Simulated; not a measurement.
Ideal-gas functions of F$_{2}$GeH$_{4}$Si (`F[SiH](F)[GeH3]`) at 800 K and 1 bar, from a frequency run at PBE0-D4/def2-TZVP.

Molar mass 142.72 g/mol, point group Cs (symmetry number 1), electronic degeneracy 1, moments of inertia 79.34, 288.917, 340.436 u Å². Harmonic wavenumbers (cm⁻¹, unscaled): 75, 138, 181, 301, 362, 457, 489, 772, 815, 831, 873, 877, 890, 945, 2155, 2163, 2168, 2241.

Use S(trans) = R[1.5 ln M + 2.5 ln T − 1.1517]; rotational temperatures θ = 24.2544 K / I; S(rot) = R[ln(√π/σ · √(T³/θAθBθC)) + 1.5]; for each mode x = 1.438777 ν̃/T, S = R[x/(eˣ − 1) − ln(1 − e⁻ˣ)] and H = RT x/(eˣ − 1); 1 cm⁻¹ = 0.0119627 kJ/mol; R = 8.31446 J/(mol·K).

Task: By hand: the entropy, in J/(mol·K).

Result: Translation 191.2. Rotation: θ = 0.3057, 0.0839, 0.0712 K, giving 126.8. Vibration, mode by mode: 24.98, 19.92, 17.68, 13.52, 12.03, 10.18, 9.65, 6.22, 5.84, 5.71, 5.37, 5.34, 5.24, 4.84, 0.86, 0.85, 0.84, 0.76, in all 149.8. Electronic 0.0. Sum 467.8 J/(mol·K).

Task: By hand: H − E and G − E in kJ/mol, counted from the electronic energy.

Result: Zero-point energy ½ × 16733 × 0.0119627 = 100.1; thermal vibration 57.5; translation, rotation and pV give 4 RT = 26.6. H − E = 184.2 kJ/mol, and G − E = 184.2 − 800 × 467.8/1000 = -190.0 kJ/mol.

Vibration gives 32 % of the entropy, 44.9 J/(mol·K) of it from the modes under 150 cm⁻¹: soft modes count most, and the harmonic formula is weakest for them.

Wall times of runs on this molecule (8 atoms): PBE0-D4/def2-TZVP relaxation, 8.5 s; PBE0-D4/def2-TZVP vibrational analysis, 43 s. They ran on 4 threads of Intel Xeon Platinum 8581C. The hosts were shared, so the times are rough. The program was a development build.
